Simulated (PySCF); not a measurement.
C$_{4}$H$_{6}$Cl$_{2}$N$_{2}$Pd, charge +1, doublet, geometry from GFN2-xTB (such geometries of metal compounds can be far from the true shape) (the multiplicity is a formal guess) (all electrons, no relativity).

The PySCF input:
```python
from pyscf import gto, scf, dft

mol = gto.Mole()
mol.atom = '''
    Pd   -0.000529    0.000162    0.001382
    Cl    2.060392   -0.859301   -0.049276
    Cl   -2.061201    0.859787    0.055204
    C     1.727876    4.143338    0.008746
    C     1.184363    2.839494    0.007356
    N     0.741007    1.777636    0.006486
    H     2.209890    4.343441   -0.949791
    H     2.467315    4.234314    0.806281
    H     0.933797    4.874384    0.170260
    C    -1.724395   -4.144758   -0.022260
    C    -1.182805   -2.840145   -0.013620
    N    -0.741708   -1.777351   -0.006149
    H    -2.625545   -4.174762    0.592705
    H    -0.993755   -4.850673    0.376475
    H    -1.978965   -4.431981   -1.043945
'''
mol.basis = '3-21g'
mol.charge = 1
mol.spin = 1
mol.verbose = 4
mol.build()

mf = dft.UKS(mol)
mf.xc = 'wb97x'
mf.kernel()
```

Question: Predict the <S^2> from WB97X/3-21G run with PySCF.

Answer: 0.753

Question: Give the total energy at the level WB97X/3-21G.

Answer: -6097.0337 Eh

Question: Predict the HOMO energy from WB97X/3-21G.

Answer: -13.58 eV

Question: What is the computed number of basis functions (WB97X/3-21G)?

Answer: 128

Question: Predict the nuclear repulsion energy from WB97X/3-21G.

Answer: 1135.8715 Eh

Question: What Mulliken (on the basis functions themselves) charges in atom order does WB97X/3-21G give?

Answer: Pd1 0.55, Cl2 -0.08, Cl3 -0.08, C4 -0.66, C5 0.65, N6 -0.68, H7 0.33, H8 0.33, H9 0.33, C10 -0.66, C11 0.65, N12 -0.68, H13 0.33, H14 0.33, H15 0.33

These values belong to the state on which the SCF converged, which isn't shown to be the lowest.
